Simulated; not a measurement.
Relaxation path of Al2(mu-H)2(OH)4 (distorted start with lopsided H bridges, bonds counted there: 1 Al–Al, 2 Al–H, 4 Al–O, 4 H–O) (torsions set: O4-Al1-Al2-O9 = 90 deg). Calculation: PBE0/def2-TZVP, restricted.

```xyz
12

Al     1.2727    -0.0402     0.0136
Al    -1.2681     0.1460     0.0742
H     -0.2113    -0.1881    -1.1553
O      2.0325     0.0554     1.4593
H      2.4108     0.1358     2.3214
O      1.9406     0.0607    -1.4772
H      2.2157     0.0661    -2.3794
H      0.0786    -1.1833     0.0420
O     -1.8892     1.6533    -0.0588
H     -2.1259     2.5604    -0.1732
O     -2.0478    -1.2148     0.5420
H     -2.4087    -2.0513     0.7913
```
Charge 0, spin multiplicity 1.

Energy above the end point at the optimiser's evaluations (trial steps that it rejected included):

```
evaluation  kcal/mol
----------  --------
1              94.13
2              61.58
3              43.04
4              37.70
5              33.52
6              29.89
7              26.45
8              21.60
9              13.32
10              8.16
11              3.56
12              1.15
13              0.30
14              0.06
15              0.06
16              0.03
17              0.04
18              0.03
19              0.03
20              0.04
21              0.02
22              0.01
23              0.01
24              0.00
25              0.00
26              0.00
27              0.00
28              0.00
29              0.00
```

Distances along the way (Å):

```tsv
evaluation	Al1–H3	Al2–H8
1	1.89	1.89
6	2.36	2.30
12	1.75	1.74
17	1.74	1.74
23	1.74	1.74
29	1.74	1.74
```

Outcome: both H bridges close (formed Al1–H3, Al2–H8), giving the doubly H-bridged Al2(mu-H)2(OH)4; minimum (D2). Another start of this set ends 18.9 kcal/mol lower at this level (an isomer with one H and one OH bridge: bonds 1 Al–Al, 3 Al–H, 5 Al–O, 4 H–O; C1).
